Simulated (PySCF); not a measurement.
Some cells of this table were withheld.

| no. | species (SMILES) | atoms | electrons | dipole moment (D) | HOMO energy (eV) | LUMO energy (eV) | smallest rotational constant (GHz) |
| --- | --- | --- | --- | --- | --- | --- | --- |
| 1 | COC(=O)CCC(=O)C(F)(F)F | 19 | 94 | 3.89 | ? | -1.47 | 0.434 |
| 2 | C#CC[P@@]1(=O)CCC[C@H]1C | 23 | 84 | 3.81 | ? | 0.62 | 0.990 |
| 3 | Cc1cpc(C(C)(C)C)o1 | 23 | 84 | 1.69 | -6.19 | ? | 0.691 |
| 4 | O=C1CCP(C2CC2)CC1 | 23 | 84 | 2.73 | -6.99 | -0.44 | 0.579 |
| 5 | CCN(C)c1cccc(F)c1 | 23 | 82 | 3.47 | -5.69 | 0.03 | 0.559 |

Levels: PBE0/pcSseg-1 for dipole moment, HOMO energy and LUMO energy; GFN2-xTB for smallest rotational constant. Geometries: GFN2-xTB. All species are isolated and taken at one optimised geometry, non-relativistic unless stated; the electronic structure was computed with PySCF and density fitting.

Dipoles, sizes and rotational constants follow the conformer. The torsions of the flexible species, by atom-mapped SMILES:
- `[CH3:1][c:2]1[cH:3][p:4][c:5]([C:6]([CH3:7])([CH3:8])[CH3:9])[o:10]1`: P4–C5–C6–C7 59°
- `[CH3:1][CH2:2][N:3]([CH3:4])[c:5]1[cH:6][cH:7][cH:8][c:9]([F:10])[cH:11]1`: C1–C2–N3–C4 -83°, C2–N3–C5–C6 7°

The conformers of `COC(=O)CCC(=O)C(F)(F)F`, `C#CC[P@@]1(=O)CCC[C@H]1C` and `O=C1CCP(C2CC2)CC1` aren't listed.

Q: Row 1: the HOMO energy?

A: -8.31 eV.

Q: Row 2: the HOMO energy?

A: -7.32 eV.

Q: Row 3: the LUMO energy?

A: -0.53 eV.

Q: In the completed table, which rows hold the lowest and the highest LUMO energy, and what is the mean?

A: Row 1 the lowest (-1.47 eV), row 2 the highest (0.62 eV); the mean over the 5 rows is -0.36 eV.

Q: In the completed table, which rows hold the lowest and the highest smallest rotational constant, and what is the mean?

A: Row 1 the lowest (0.434 GHz), row 2 the highest (0.990 GHz); the mean over the 5 rows is 0.651 GHz.

Q: What is the HOMO–LUMO gap, row by row?

A: row 1: 6.84, row 2: 7.94, row 3: 5.66, row 4: 6.55, row 5: 5.72 eV.

Timing: 5 timed runs behind this (PBE0/pcSseg-1 NMR shielding; inputs of 19 to 23 atoms) took 60 s to 2.8 min of wall time each (median 61 s), on one thread of various Arm Neoverse and Intel Xeon processors (where recorded). Some hosts were shared with other jobs, which can slow a run.
